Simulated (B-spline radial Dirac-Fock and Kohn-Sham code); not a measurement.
## How the binding energies of No³²⁺ add up

System: No³²⁺, [Xe] 4f14 5d2; nuclear rms radius 5.8989 fm (A = 259).

Calculated with a radial atomic solver, using ΔSCF Dirac-Fock with Breit, self-energy and vacuum polarisation, finite nucleus, configuration average. The model has no electron correlation. Energies are counted from the vacuum level.

All terms are in eV, carry their sign (relaxation lowers the binding energy) and add up to the binding energy; ⟨r⟩ is the mean radius of the orbital in the initial state.

```csv
subshell,−ε (Koopmans),relaxation,Gaunt,retardation,self-energy,vacuum polarisation,binding energy,⟨r⟩ (bohr)
1s,151371.2,-99.33,-769.50,75.23,-527.35,155.25,150205.5,0.012
2s,30447.4,-52.98,-99.88,8.18,-93.12,27.00,30236.6,0.048
2p1/2,29482.8,-59.68,-165.88,14.10,-13.66,4.68,29262.3,0.038
2p3/2,22990.1,-51.16,-98.55,24.91,-8.68,-0.75,22855.9,0.050
3s,8735.9,-24.81,-21.25,1.88,-21.91,6.45,8676.3,0.125
3p1/2,8293.6,-26.64,-34.47,2.35,-3.82,1.25,8232.2,0.117
3p3/2,6740.9,-22.26,-20.06,5.32,-2.43,-0.24,6701.2,0.137
3d3/2,6062.1,-26.14,-15.43,1.61,1.24,-0.27,6023.1,0.118
3d5/2,5770.4,-24.77,-11.07,1.75,0.53,-0.25,5736.6,0.124
4s,3078.9,-7.04,-5.67,0.54,-6.13,1.82,3062.4,0.268
4p1/2,2870.9,-7.33,-9.04,0.62,-0.96,0.34,2854.5,0.265
4p3/2,2435.0,-5.51,-4.92,1.43,-0.60,-0.09,2425.3,0.302
4d3/2,2109.1,-6.04,-3.24,0.32,0.39,-0.09,2100.4,0.295
4d5/2,2031.5,-5.55,-2.13,0.37,0.20,-0.08,2024.3,0.305
4f5/2,1606.8,-6.63,-0.69,-0.02,0.38,-0.07,1599.7,0.285
4f7/2,1584.9,-6.35,-0.17,-0.01,0.30,-0.07,1578.6,0.290
5s,1379.0,-0.97,-1.82,0.18,-1.90,0.57,1375.0,0.521
5p1/2,1281.5,-1.01,-2.73,0.19,-0.28,0.10,1277.7,0.529
5p3/2,1146.3,-0.72,-1.53,0.46,-0.17,-0.03,1144.3,0.587
5d,995.5,-0.62,-0.74,0.12,0.09,-0.03,994.3,0.623
```

For the deepest level, K (1s), the Breit terms make up -0.462 % of the binding energy, QED -0.248 % and orbital relaxation -0.066 %.

Spin-orbit splittings: 2p 6406.4 eV, 3p 1531.0 eV, 3d 286.6 eV, 4p 429.2 eV, 4d 76.12 eV, 4f 21.10 eV, 5p 133.4 eV.

Going to the tabulated ground configuration of the next ion removes an electron from O4,5 (5d), computed at 994.3 eV. NIST lists 1010 ± 4 eV as the ionisation energy of this species (theoretical), +15.70 eV from the computed value. Where a p, d or f shell is open in either ion the computed value averages over both j values and all terms, while the table refers to the lowest levels; that difference holds spin-orbit splitting (largest in heavy or highly charged ions), term energies where several electrons share open shells, and correlation, and it can reach 10 % or more.
